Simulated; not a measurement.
Isolated molecules relaxed with PBE0-D4/def2-TZVP; ΔE leaves out vibrations. CCSD(T)/CBS is the MP2 limit (def2-TZVPP, def2-QZVPP) plus CCSD(T) − MP2 in def2-TZVPP, frozen cores. This one scheme is used for every species. Functionals use def2-TZVPP. For Se outer-core shells are correlated without core-valence functions, which leaves a few kJ/mol of doubt a bond. Scalar relativity is left out up to krypton. One conformer a species, not always the lowest.

Reaction (formal exchange of groups at the Se–Si bond): `N[SiH](F)[SeH]` + `C#CN` → `NC#C[SeH]` + `N[SiH2]F`

`N[SiH](F)[SeH]`:

Cartesian coordinates in Å:
```
N -0.071 -0.835 -0.866
Si -0.035 0.675 -0.097
F -1.542 1.200 -0.104
Se 0.840 0.435 1.975
H 0.671 -1.503 -0.748
H -0.617 -0.996 -1.696
H 0.754 1.761 -0.721
H 0.001 -0.738 2.257
```

`C#CN`:

Cartesian coordinates in Å:
```
C -0.100 0.024 -1.442
C -0.022 -0.065 -0.246
N 0.059 -0.229 1.085
H -0.169 0.106 -2.499
H 0.949 0.018 1.492
H -0.717 0.146 1.609
```

`NC#C[SeH]`:

Cartesian coordinates in Å:
```
N 1.420 0.071 0.945
C 0.304 0.104 0.221
C -0.704 0.062 -0.448
Se -2.229 0.251 -1.404
H 2.246 0.491 0.549
H 1.333 0.185 1.942
H -2.369 -1.163 -1.805
```

`N[SiH2]F`:

Cartesian coordinates in Å:
```
N -0.595 -0.680 0.530
Si 0.416 0.453 -0.224
F 0.257 0.534 -1.819
H -1.572 -0.498 0.691
H -0.395 -1.666 0.515
H 1.820 0.060 0.023
H 0.068 1.798 0.284
```

CCSD(T)/CBS gives +101.7 kJ/mol.

Question: Another level gave +88.9 kJ/mol. Which?
A. ωB97X-V/def2-TZVPP
B. revPBE-D4/def2-TZVPP
C. BLYP/def2-TZVPP
D. ωB97M-V/def2-TZVPP

Answer: B. revPBE-D4 88.9, ωB97X-V 93.6, ωB97M-V 97.8, BLYP 81.5 kJ/mol.

Largest T1 diagnostic among the species: 0.012.

From BLYP to BHLYP (50 % exact exchange), in def2-TZVPP and without D4, ΔE moves by +10.5 kJ/mol. The D4 term adds +4.6 kJ/mol with B3LYP and +2.3 kJ/mol with PBE0; it sums over pairs of atoms, weighted by their polarisabilities, and B3LYP, whose exchange is more repulsive, gets the larger term.

B3LYP here is the variant with VWN-RPA as its local correlation; programs differ in this.

CCSD(T)/CBS has its own doubt, a few kJ/mol and more with outer-core shells, so smaller differences from it don't rank the levels.

Wall times of runs on species here (6 to 8 atoms): revPBE-D4/def2-TZVPP single point (4 runs), 0.5 to 1.9 s each on 2 to 4 threads; PBE0-D4/def2-TZVPP single point (4 runs), 0.6 to 4.4 s each on 2 to 4 threads; B97M-V/def2-TZVPP single point (4 runs), 1.4 to 7.5 s each on 2 to 4 threads; MP2/def2-QZVPP single point (3 runs), 8.5 to 16 s each on 2 to 4 threads; CCSD(T)/def2-TZVPP single point (4 runs), 3.3 to 99 s each on 2 to 4 threads; CCSD(T)/def2-QZVPP single point, 2.9 min on 2 threads. The processor was AMD EPYC 7B13 (where recorded). Some hosts were shared with other jobs. The program was a development build.
